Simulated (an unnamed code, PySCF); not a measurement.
H₅AsFIn (SMILES [AsH3].[F][InH2]), singlet, geometry from GFN2-xTB (such geometries of metal compounds can be far from the true shape) (all electrons, no relativity), with bond 2-1 at 2.4 times its length. Base run: PySCF with CASSCF(2,4)/STO-3G.

Here is a job for PySCF.
```python
from pyscf import gto, scf, mcscf
import numpy

mol = gto.M(
    atom='''
In   -0.76178177    0.04788394    0.86790399
H     0.92953425   -1.79252318    4.04934569
H    -2.30979987   -0.12973976    0.22549851
F     0.07630247    1.77692741    0.42818829
As    1.03449202   -0.51149037   -1.31173244
H     2.29956994    0.13207965   -0.86894077
H     0.79195958    0.57664239   -2.29541294
H     1.77768467   -1.31950748   -2.34846951
''',
    basis='sto-3g',
    verbose=4,
)

mf = scf.RHF(mol)
mf.kernel()
mc = mcscf.CASSCF(mf, 4, 2)
mc.fix_spin_(ss=0.0)
mc.kernel()
occ = numpy.linalg.eigvalsh(mc.fcisolver.make_rdm1(mc.ci, mc.ncas, mc.nelecas))[::-1]
ss = mc.fcisolver.spin_square(mc.ci, mc.ncas, mc.nelecas)[0]
print('natural occupations', occ.round(4), ' <S^2>', round(ss, 4))
```

Programs used: unnamed code, PySCF; a row that names a program was run with it.

The base run was repeated with changes; each row names its change, and settings that it needs were set with it.

```tsv
change	ΔE vs base (kcal/mol)	natural occupations	<S^2> of the state
base	0.000	1.11 0.89 0.00 0.00	0.00
active space = 8 electrons, 7 orbitals	(withheld)	(withheld)	0.00
orbitals = fixed (CASCI)	2.10	1.12 0.88 0.00 0.00	0.00
start = MP2 natural orbitals	0.000	1.11 0.89 0.00 0.00	0.00
solver = newton	0.000	1.11 0.89 0.00 0.00	0.00
active space = 4 electrons, 4 orbitals	(withheld)	(withheld)	0.00
orbitals = fixed (CASCI); correction = SC-NEVPT2	(withheld)	1.12 0.88 0.00 0.00	0.00
fix_spin_ = off	0.000	1.11 0.89 0.00 0.00	0.00
code = unnamed	0.005	-	-
active space = 2 electrons, 2 orbitals	0.000	1.11 0.89	0.00
conv_tol = 1e-5	0.000	1.11 0.89 0.00 0.00	0.00
```

### Question
What belongs in the gaps?

### Answer

- active space = 8 electrons, 7 orbitals, ΔE vs base (kcal/mol): -20.36
- active space = 8 electrons, 7 orbitals, natural occupations: 1.99 1.98 1.96 1.12 0.89 0.05 0.02
- active space = 4 electrons, 4 orbitals, ΔE vs base (kcal/mol): -11.65
- active space = 4 electrons, 4 orbitals, natural occupations: 1.96 1.12 0.89 0.03
- orbitals = fixed (CASCI); correction = SC-NEVPT2, ΔE vs base (kcal/mol): -48.98

Active orbitals are taken around the Fermi level unless the row says otherwise; CASSCF can end in different local minima, and two programs can end on different orbitals. State-averaged rows give the lowest state.
